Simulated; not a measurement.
Reaction (ligand exchange at a B–O bond): `OB(O)OB(O)O` + `O=C/C=C\O` → `O[B-]1(O)OC=CC=[O+]1` + `OB(O)O`

Program: an electronic-structure code. Geometries: PBE0-D4/def2-TZVP. ΔE: electronic, gas phase. CBS: MP2 limit from def2 TZ/QZ plus the TZ coupled-cluster correction, frozen cores. This one scheme is used for every species. Each species was taken in one conformer, which may not be the lowest.

```json
{"species": "`OB(O)OB(O)O`", "MP2/CBS(def2) energy (Eh)": "-428.14304"}
{"species": "`O=C/C=C\\O`", "MP2/CBS(def2) energy (Eh)": "-266.82330"}
{"species": "`O[B-]1(O)OC=CC=[O+]1`", "MP2/CBS(def2) energy (Eh)": "-442.70008"}
{"species": "`OB(O)O`", "MP2/CBS(def2) energy (Eh)": "-252.25597"}
```

**Question.** Work out ΔE.

**Answer.** ΔE = (-442.70008) + (-252.25597) − (-428.14304) − (-266.82330) = 0.01029 Eh = +27.0 kJ/mol. CCSD(T)/CBS gives +27.5 kJ/mol.

Largest T1 diagnostic among the species: 0.018.

From PBE to PBE0 (25 % exact exchange), in def2-TZVPP and without D4, ΔE moves by −5.7 kJ/mol. In def2-TZVPP, CCSD(T) changes the Hartree–Fock value by −5.5 kJ/mol (the triples alone add −0.5 kJ/mol) and MP2 changes it by −6.0 kJ/mol. The D4 term adds −5.6 kJ/mol with B3LYP and −3.1 kJ/mol with PBE0; it sums over pairs of atoms, weighted by their polarisabilities, and B3LYP, whose exchange is more repulsive, gets the larger term.

B3LYP here is the variant with VWN-RPA as its local correlation; programs differ in this.

Wall-clock times of runs on species here (7 to 13 atoms): PBE0-D4/def2-TZVPP single point (4 runs), 1.3 to 6.5 s each on 2 to 4 threads, plus one NVIDIA H100 GPU for one of the runs; PBE0-D4/def2-TZVP vibrational analysis (2 runs), 84 s to 3.9 min each on 2 to 4 threads. The processor was AMD EPYC 7R13 (where recorded). Some hosts and some GPUs were shared with other jobs. The program was a development build.
